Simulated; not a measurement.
The gold ion Au4+, configuration [Kr] 4d10 4f14 5s1.75 5p6 5d7 6d0.25 (fractional occupations, a model configuration).

Method: Dirac Kohn-Sham, PBEsol, spin-unpolarised, spherical densities, finite nucleus; open shells are shared between the two j in proportion to 2j + 1; Fermi nuclear charge, rms radius 5.4371 fm; computed with a radial shooting solver on a logarithmic mesh with Libxc functionals.

Energy parts (hartree):
| part | energy |
|---|---|
| total | -19033.1016 |
| kinetic | 21848.9127 |
| electron-nucleus | -47780.2417 |
| Hartree | 7256.3748 |
| exchange-correlation | -358.1474 |

Orbitals (lengths in bohr, moments of r in powers of bohr):
\begin{tabular}{lrrrr}
orbital & occ. & eigenvalue (hartree) & <r^2> & small-component weight \\ \hline
1s1/2 & 2 & -2963.396 & 0.0003936 & 8.99e-02 \\
2s1/2 & 2 & -524.2050 & 0.005942 & 2.06e-02 \\
2p1/2 & 2 & -502.9745 & 0.004203 & 2.07e-02 \\
2p3/2 & 4 & -435.5586 & 0.005391 & 1.84e-02 \\
3s1/2 & 2 & -125.2872 & 0.03860 & 6.88e-03 \\
3p1/2 & 2 & -115.6974 & 0.03518 & 6.83e-03 \\
3p3/2 & 4 & -100.8221 & 0.04160 & 6.16e-03 \\
3d3/2 & 4 & -84.82326 & 0.03190 & 6.05e-03 \\
3d5/2 & 6 & -81.62463 & 0.03365 & 5.87e-03 \\
4s1/2 & 2 & -28.79336 & 0.1872 & 2.33e-03 \\
4p1/2 & 2 & -24.69689 & 0.1909 & 2.24e-03 \\
4p3/2 & 4 & -21.12554 & 0.2237 & 1.98e-03 \\
4d3/2 & 4 & -14.40431 & 0.2362 & 1.78e-03 \\
4d5/2 & 6 & -13.73886 & 0.2478 & 1.72e-03 \\
5s1/2 & 1.75 & -5.98841 & 0.9484 & 5.98e-04 \\
4f5/2 & 6 & -5.11384 & 0.2952 & 1.34e-03 \\
4f7/2 & 8 & -4.97330 & 0.3036 & 1.32e-03 \\
5p1/2 & 2 & -4.64072 & 1.100 & 5.17e-04 \\
5p3/2 & 4 & -4.00814 & 1.307 & 4.43e-04 \\
5d3/2 & 2.8 & -2.14212 & 2.077 & 2.82e-04 \\
5d5/2 & 4.2 & -2.06645 & 2.193 & 2.68e-04 \\
6s1/2 & 0 & -1.68027 & 5.084 & 1.29e-04 \\
6p1/2 & 0 & -1.33971 & 6.540 & 1.02e-04 \\
6p3/2 & 0 & -1.23632 & 7.566 & 9.04e-05 \\
6d3/2 & 0.1 & -0.80779 & 13.47 & 5.68e-05 \\
6d5/2 & 0.15 & -0.79525 & 13.93 & 5.55e-05 \\
\end{tabular}

The highest occupied level is 6d5/2 at -21.640 eV. The configuration is held as typed, so some empty levels lie below it. The electron density at the nucleus is 2.14e+06 e/bohr^3.

Run time: the run behind this took 0.2 s (wall time) on one thread (processor not recorded).
